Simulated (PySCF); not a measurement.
# Ac(HCOO)3: one run

Ac(HCOO)3 (singlet). PySCF 2.14.0, RKS PBE0, Ac Stuttgart RSC 1997 with ECP60, O def2-SVP, C def2-SVP, H def2-SVP; non-relativistic Hamiltonian with scalar-relativistic core potentials where named; density fitting; no spin-orbit coupling. Purpose: singlet excitations, Tamm-Dancoff PBE0.

```python
mol = gto.M(atom='''
Ac     0.00000     0.00000    -0.00000
O      2.28535    -0.14809     1.10840
O      2.28535     0.14810    -1.10840
C      2.89840     0.00000    -0.00000
H      4.01973     0.00000    -0.00000
O     -1.01442     2.05322     1.10840
O     -1.27093     1.90512    -1.10840
C     -1.44920     2.51009    -0.00000
H     -2.00987     3.48119    -0.00000
O     -1.27093    -1.90512     1.10840
O     -1.01442    -2.05322    -1.10840
C     -1.44920    -2.51009     0.00000
H     -2.00986    -3.48119     0.00000''',
    basis={'Ac': 'Stuttgart RSC 1997', 'O': 'def2-SVP', 'C': 'def2-SVP', 'H': 'def2-SVP'},
    ecp={'Ac': 'Stuttgart RSC 1997'},
    charge=0, spin=0)
mf = dft.RKS(mol, xc='PBE0')
mf.grids.atom_grid = (50, 194)  # f atoms: unpruned, at least (60, 302)
mf = mf.density_fit()  # fitting sets: Ac AutoAux, O def2-universal-JKFIT, C def2-universal-JKFIT, H def2-universal-JKFIT
mf.conv_tol = 1e-08; mf.max_cycle = 55
mf.kernel(dm0)  # dm0: converged density of the relaxed state
td = mf.TDA(); td.nstates = 8; td.kernel()
```

Run from Python with OMP_NUM_THREADS=4; the lines above give its settings. Where DIIS fails, smearing, a level shift and second-order steps follow.
It took 5.3 min on 4 threads of Arm Neoverse V1, on a shared host, from an already converged density.

Q: Where do the frontier levels lie, over both spins?

A: HOMO -8.80 eV, LUMO -0.70 eV. 

Q: What are the Mulliken charges and spins?

A: 
```csv
atom,charge (e),spin (e)
Ac1,1.241,0.000
O2,-0.423,0.000
O3,-0.423,0.000
C4,0.367,0.000
H5,0.065,0.000
O6,-0.423,0.000
O7,-0.423,0.000
C8,0.367,0.000
H9,0.065,0.000
O10,-0.423,0.000
O11,-0.423,0.000
C12,0.367,0.000
H13,0.065,0.000
```

Q: Which singlet excitations follow (Tamm-Dancoff, 8 states)?

A: 
| state | eV | oscillator strength |
| --- | --- | --- |
| 1 | 6.20 | 0.0000 |
| 2 | 6.20 | 0.0000 |
| 3 | 6.25 | 0.0000 |
| 4 | 6.26 | 0.0001 |
| 5 | 6.33 | 0.0061 |
| 6 | 6.33 | 0.0061 |
| 7 | 7.01 | 0.0036 |
| 8 | 7.09 | 0.0130 |
Functionals without range separation put charge-transfer states too low; the basis has no diffuse functions.

The geometry was relaxed with PBE (Ac Stuttgart RSC 1997 with ECP60, O def2-SVP, C def2-SVP, H def2-SVP).
